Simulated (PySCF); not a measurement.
Isomers of C8H10NP, mass 151.055 u with the commonest isotopes. Theory: PBE0/pcSseg-1 in PySCF (dipole) on a GFN2-xTB geometry, gas phase. One conformer each, none proved a minimum here; rigid rotors.

Question: Order these by radius of gyration √(Σ m r²/M), smallest first.
A. `[CH3:1][c:2]1[n:3][cH:4][cH:5][c:6]([CH:7]2[CH2:8][CH2:9]2)[p:10]1` with C5–C6–C7–C8 -144°
B. `CN=P12C=CC(C=C1)C=C2`
C. `[CH3:1][c:2]1[cH:3][n:4][cH:5][p:6][c:7]1[CH:8]1[CH2:9][CH2:10]1` with P6–C7–C8–C9 -34°
D. `[CH2:1]=[CH:2][c:3]1[p:4][cH:5][cH:6][n:7]1[CH:8]1[CH2:9][CH2:10]1` with C1–C2–C3–P4 6°, C6–N7–C8–C9 -47°
E. `[CH3:1][c:2]1[cH:3][cH:4][n:5][c:6]([CH:7]2[CH2:8][CH2:9]2)[p:10]1` with N5–C6–C7–C8 34°
F. `[cH:1]1[cH:2][cH:3][c:4]([PH:5][CH:6]2[CH2:7][CH2:8]2)[n:9][cH:10]1` with C3–C4–P5–C6 -60°, C4–P5–C6–C7 100°

Answer: B (2.042 Å), C (2.206 Å), D (2.233 Å), A (2.288 Å), E (2.333 Å), F (2.429 Å).

Question: Order these by rotational constant B, largest first.
A. `[CH2:1]=[CH:2][c:3]1[p:4][cH:5][cH:6][n:7]1[CH:8]1[CH2:9][CH2:10]1` with C1–C2–C3–P4 6°, C6–N7–C8–C9 -47°
B. `[CH2:1]=[C:2]([CH3:3])[PH:4][c:5]1[cH:6][cH:7][n:8][cH:9][cH:10]1` with C1–C2–P4–C5 117°, C2–P4–C5–C6 126°
C. `[cH:1]1[cH:2][cH:3][c:4]([PH:5][CH:6]2[CH2:7][CH2:8]2)[n:9][cH:10]1` with C3–C4–P5–C6 -60°, C4–P5–C6–C7 100°
D. `[CH3:1][c:2]1[n:3][cH:4][cH:5][c:6]([CH:7]2[CH2:8][CH2:9]2)[p:10]1` with C5–C6–C7–C8 -144°
E. `CN=P12C=CC(C=C1)C=C2`
F. `[CH3:1][c:2]1[cH:3][cH:4][n:5][c:6]([CH:7]2[CH2:8][CH2:9]2)[p:10]1` with N5–C6–C7–C8 34°
G. `[cH:1]1[cH:2][c:3]([P:4]2[CH2:5][CH2:6][CH2:7]2)[cH:8][cH:9][n:10]1` with C2–C3–P4–C5 55°, C3–P4–C5–C6 81°, P4–C5–C6–C7 19°, C5–C6–C7–P4 -19°, C3–P4–C7–C6 -81°
H. `[NH2:1][P:2]1[CH2:3][c:4]2[cH:5][cH:6][cH:7][cH:8][c:9]2[CH2:10]1` with H–N1–P2–C3 97° and -32°, N1–P2–C3–C4 69°, P2–C3–C4–C5 -159°, C8–C9–C10–P2 158°, N1–P2–C10–C9 -75°

Answer: A (1064 MHz), E (962.7 MHz), H (873.1 MHz), D (842.2 MHz), G (788.0 MHz), F (764.7 MHz), B (724.7 MHz), C (676.8 MHz).

Question: Order these by rotational constant A, smallest first.
A. `CN=P12C=CC(C=C1)C=C2`
B. `[CH2:1]=[CH:2][c:3]1[p:4][cH:5][cH:6][n:7]1[CH:8]1[CH2:9][CH2:10]1` with C1–C2–C3–P4 6°, C6–N7–C8–C9 -47°
C. `[cH:1]1[cH:2][cH:3][c:4]([PH:5][CH:6]2[CH2:7][CH2:8]2)[n:9][cH:10]1` with C3–C4–P5–C6 -60°, C4–P5–C6–C7 100°
D. `[CH3:1][c:2]1[n:3][cH:4][cH:5][c:6]([CH:7]2[CH2:8][CH2:9]2)[p:10]1` with C5–C6–C7–C8 -144°
E. `[CH2:1]=[C:2]([CH3:3])[PH:4][c:5]1[cH:6][cH:7][n:8][cH:9][cH:10]1` with C1–C2–P4–C5 117°, C2–P4–C5–C6 126°
F. `[CH3:1][c:2]1[cH:3][n:4][cH:5][p:6][c:7]1[CH:8]1[CH2:9][CH2:10]1` with P6–C7–C8–C9 -34°
G. `[cH:1]1[cH:2][c:3]([P:4]2[CH2:5][CH2:6][CH2:7]2)[cH:8][cH:9][n:10]1` with C2–C3–P4–C5 55°, C3–P4–C5–C6 81°, P4–C5–C6–C7 19°, C5–C6–C7–P4 -19°, C3–P4–C7–C6 -81°
H. `[NH2:1][P:2]1[CH2:3][c:4]2[cH:5][cH:6][cH:7][cH:8][c:9]2[CH2:10]1` with H–N1–P2–C3 97° and -32°, N1–P2–C3–C4 69°, P2–C3–C4–C5 -159°, C8–C9–C10–P2 158°, N1–P2–C10–C9 -75°
I. `[CH3:1][c:2]1[cH:3][cH:4][n:5][c:6]([CH:7]2[CH2:8][CH2:9]2)[p:10]1` with N5–C6–C7–C8 34°

Answer: B (1714 MHz), F (1831 MHz), E (2334 MHz), D (2386 MHz), A (2485 MHz), H (2538 MHz), G (2597 MHz), I (2772 MHz), C (2866 MHz).

```
              SMILES  point group  Ia (u·Å²)  Ib (u·Å²)  Ic (u·Å²)      κ  μa (D)  μb (D)  μc (D)
    Cc1ccnc(C2CC2)p1      near Cs     182.30     660.86     800.76  -0.88    1.39    0.42    0.02
     C=C(C)Pc1ccncc1           C1     216.56     697.37     747.54  -0.94    2.14    0.12    0.90
     C=Cc1pccn1C1CC1           C1     294.88     474.86     736.63  -0.26    3.92    0.36    0.39
      Cc1cncpc1C1CC1           Cs     276.07     480.05     713.64  -0.39    2.30    2.14    0.00
    c1cc(P2CCC2)ccn1           Cs     194.59     641.37     699.44  -0.93    2.46    0.00    0.79
    Cc1nccc(C2CC2)p1            –     211.80     600.09     769.33  -0.79    1.96    0.69    0.10
CN=P12C=CC(C=C1)C=C2           Cs     203.36     524.96     531.58  -0.98    3.32    1.44    0.01
      NP1Cc2ccccc2C1           C1     199.15     578.85     663.81  -0.87    0.92    0.91    0.69
    c1ccc(PC2CC2)nc1           C1     176.32     746.72     859.64  -0.92    0.47    2.38    0.83
```

Time and hardware: 9 timed runs behind this (PBE0/pcSseg-1 NMR shielding; inputs of 20 atoms) took 45 s to 2.5 min of wall time each (median 84 s), on one thread of various Arm Neoverse and Intel Xeon processors (where recorded). Some hosts were shared, so the times are rough.
